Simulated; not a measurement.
CH6BSi, SMILES `C[B-][SiH3]` (excited singlet) (charge -1, multiplicity 1). This singlet is an excited state, 0.24 eV above the relaxed triplet at the level frozen-core SC-NEVPT2@CASSCF(2e,2o)/aug-cc-pVTZ.

Cartesian coordinates (Å):
SMILES: C[B-][SiH3]
```xyz
9

C     -1.5988    -0.1397    -0.0038
B     -0.2932    -1.0029     0.2757
Si     1.4532     0.0065     0.0375
H     -2.5547    -0.6578     0.1169
H     -1.6168     0.7471     0.6562
H     -1.5712     0.2701    -1.0303
H      1.5902     1.4867    -0.3779
H      2.3269    -0.6775    -0.9763
H      2.2645    -0.0324     1.3021
```
Charge -1, spin multiplicity 1.

The restricted HF start is unstable towards unrestricted orbitals.

Q: Give the natural occupations of the active orbitals, the CASSCF energy and the corrected energy for the program with frozen-core SC-NEVPT2@CASSCF(2e,2o)/aug-cc-pVTZ // B3LYP-D3(BJ)/def2-TZVPD.

A: 
| Item | Result |
|---|---|
| natural occupations | 1.91, 0.09 |
| CASSCF energy | -354.9198 Ha |
| corrected energy | -355.3310 Ha |
